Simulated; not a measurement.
Db+, 104 electrons, occupied as [Rn] 5f14 6d2 7s2 (the NIST ground configuration).

All-electron calculation, scalar-relativistic Kohn-Sham, LDA (Slater exchange, Perdew-Wang correlation), spin-unpolarised, spherical densities, finite nucleus; Fermi nuclear charge, rms radius 5.96 fm (estimated from 0.836 A^(1/3) + 0.57 fm). Program: a radial shooting solver on a logarithmic mesh with Libxc functionals.

Energy parts (eV):
part                       energy
total                 -1072926.40
kinetic                1349845.16
electron-nucleus      -2796424.70
Hartree                 389561.25
exchange-correlation    -15908.11

Orbitals (lengths in bohr, moments of r in powers of bohr; r(max) is where P^2 peaks):
orbital	occ.	eigenvalue (eV)	<r^2>	r(max)	<r^4>	<r>
1s	2	-161521.9	0.0001758	0.006220	9.336e-08	0.01106
2s	2	-31886.06	0.002578	0.03883	0.00001187	0.04638
2p	6	-25006.79	0.002516	0.03477	0.00001276	0.04521
3s	2	-8387.199	0.01662	0.1112	0.0004188	0.1203
3p	6	-6531.633	0.01902	0.1176	0.0005661	0.1279
3d	10	-5242.530	0.01607	0.09688	0.0004479	0.1173
4s	2	-2305.247	0.07478	0.2464	0.007967	0.2574
4p	6	-1702.750	0.09137	0.2704	0.01207	0.2837
4d	10	-1211.799	0.09852	0.2729	0.01472	0.2929
4f	14	-731.3155	0.09110	0.2314	0.01415	0.2806
5s	2	-559.7931	0.2967	0.4959	0.1225	0.5151
5p	6	-362.7319	0.3898	0.5603	0.2152	0.5892
5d	10	-190.0076	0.5165	0.6209	0.3975	0.6746
5f	14	-32.4523	0.9640	0.7222	1.787	0.8984
6s	2	-92.9628	1.373	1.021	2.697	1.109
6p	6	-45.9013	2.229	1.247	7.440	1.407
6d	2	-10.9328	6.076	1.784	65.83	2.279
7s	2	-13.6378	9.349	2.531	130.1	2.888

The highest occupied level is 6d at -10.933 eV. The density falls to 0.001 e/bohr^3 at r = 4.50 bohr. Summed over all electrons, <r^2> = 71.85 bohr^2, which gives a Langevin (diamagnetic) susceptibility term of -56.9 x 10^-6 cm^3/mol. The electron density at the nucleus is 2.126e+07 e/bohr^3 (large components only). For comparison, the ionisation energy in NIST's Atomic Spectra Database is 14 eV (theoretical). In exact Kohn-Sham theory the highest level is minus the ionisation energy, but local and semilocal functionals leave it too shallow, through self-interaction and a potential that decays too fast; potentials with the right tail come closer.

Beside tabulated values, note that spin-unpolarised runs miss the spin-polarisation part of the exchange energy of open shells, and scalar-relativistic runs lack spin-orbit coupling.

Timing: the calculation behind this took 0.18 s on one thread (processor not recorded).
